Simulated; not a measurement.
Values are calculated unless marked as measured or tabulated.
S V, 12 electrons, occupied as [He] 2s2 2p5.75 3s2 3p0.25 (fractional occupations, a model configuration). Code: a radial shooting solver on a logarithmic mesh with Libxc functionals. Model: non-relativistic Kohn-Sham, exchange-only r2SCAN, spin-unpolarised, spherical densities, point nucleus; meta-GGA in the generalised Kohn-Sham scheme.

Local quantities along the radius. ELF = 1/(1 + alpha^2) is the electron localisation function; alpha = (tau - tau_W)/tau_unif compares the Pauli kinetic energy density with that of the uniform gas; 4 pi r^2 rho is in e/bohr; r v_xc is r times the local exchange-correlation potential (hartree bohr, multiplicative part alone); s = |grad rho|/(2 (3 pi^2)^(1/3) rho^(4/3)) is the reduced gradient.

r (bohr),ELF,alpha,4 pi r^2 rho,r v_xc,s
0.003129,1.000,0.009220,0.2987,-0.08106,0.3847
0.003528,1.000,0.009380,0.3749,-0.08709,0.3863
0.003977,1.000,0.009562,0.4698,-0.09382,0.3881
0.004485,1.000,0.009773,0.5876,-0.1013,0.3902
0.005056,1.000,0.01002,0.7334,-0.1097,0.3925
0.005701,1.000,0.01030,0.9133,-0.1190,0.3952
0.006428,1.000,0.01063,1.134,-0.1294,0.3982
0.00719,1.000,0.01098,1.385,-0.1401,0.4014
0.008106,1.000,0.01143,1.710,-0.1527,0.4053
0.00914,1.000,0.01195,2.103,-0.1666,0.4097
0.01031,1.000,0.01257,2.576,-0.1819,0.4147
0.01162,1.000,0.01331,3.140,-0.1987,0.4204
0.0131,1.000,0.01419,3.807,-0.2171,0.4269
0.01477,1.000,0.01527,4.589,-0.2371,0.4344
0.01665,1.000,0.01657,5.493,-0.2587,0.4429
0.01878,1.000,0.01819,6.526,-0.2821,0.4527
0.02117,1.000,0.02021,7.687,-0.3070,0.4639
0.02387,0.999,0.02276,8.968,-0.3336,0.4768
0.02691,0.999,0.02603,10.35,-0.3617,0.4917
0.0301,0.999,0.02997,11.70,-0.3891,0.5077
0.03394,0.999,0.03552,13.17,-0.4194,0.5274
0.03827,0.998,0.04303,14.61,-0.4506,0.5503
0.04315,0.997,0.05341,15.93,-0.4822,0.5769
0.04865,0.995,0.06811,17.04,-0.5141,0.6076
0.05485,0.992,0.08948,17.86,-0.5462,0.6431
0.06185,0.985,0.1214,18.31,-0.5790,0.6836
0.06973,0.972,0.1702,18.31,-0.6135,0.7290
0.07862,0.943,0.2466,17.85,-0.6494,0.7782
0.08864,0.881,0.3678,16.97,-0.6777,0.8275
0.09995,0.762,0.5591,15.76,-0.6619,0.8693
0.1127,0.581,0.8493,14.41,-0.5531,0.8897
0.1271,0.392,1.246,13.13,-0.4541,0.8674
0.1421,0.271,1.641,12.22,-0.5087,0.7904
0.1602,0.215,1.909,11.72,-0.5620,0.6496
0.1807,0.227,1.847,11.86,-0.6494,0.4875
0.2037,0.305,1.509,12.63,-0.6421,0.3599
0.2297,0.449,1.109,13.87,-0.7712,0.2963
0.259,0.611,0.7972,15.31,-0.8785,0.2940
0.292,0.738,0.5962,16.54,-0.9304,0.3323
0.3292,0.814,0.4777,17.19,-0.9541,0.3950
0.3712,0.853,0.4145,16.99,-0.9808,0.4748
0.4185,0.867,0.3910,15.83,-1.008,0.5718
0.4718,0.859,0.4047,13.80,-1.011,0.6901
0.532,0.820,0.4692,11.22,-0.9939,0.8348
0.5998,0.716,0.6299,8.485,-0.9182,1.008
0.6709,0.514,0.9715,6.169,-0.6215,1.180
0.7564,0.242,1.770,4.235,-0.5094,1.309
0.8529,0.103,2.948,2.993,-0.5059,1.241
0.9616,0.083,3.314,2.376,-0.5832,0.9413
1.084,0.171,2.205,2.166,-0.6552,0.6684
1.222,0.493,1.014,2.104,-0.9155,0.6190
1.378,0.821,0.4674,1.983,-0.7378,0.7525
1.554,0.936,0.2612,1.714,-0.7306,0.9957
1.752,0.963,0.1956,1.318,-0.7356,1.342
1.976,0.960,0.2039,0.8875,-0.7245,1.836
2.228,0.930,0.2743,0.5159,-0.7154,2.572
2.511,0.837,0.4407,0.2554,-0.6579,3.733
2.809,0.618,0.7859,0.1131,0.06722,5.502
3.167,0.241,1.773,0.03930,1.489,8.767
3.571,0.041,4.835,0.01110,0.5998,14.81
4.026,0.004,15.33,0.002509,0.06719,26.73
4.54,0.000,56.96,0.0004444,0.0004747,52.03

On this mesh the ELF has minima near r = 0.16, 0.96 bohr, which separate the shells, and maxima near 0.42 (0.87), 1.8 (0.96).

Timing: the calculation behind this took 0.05 s of wall time on one thread of Arm Neoverse V2. The host was shared with other jobs, which can slow a run.
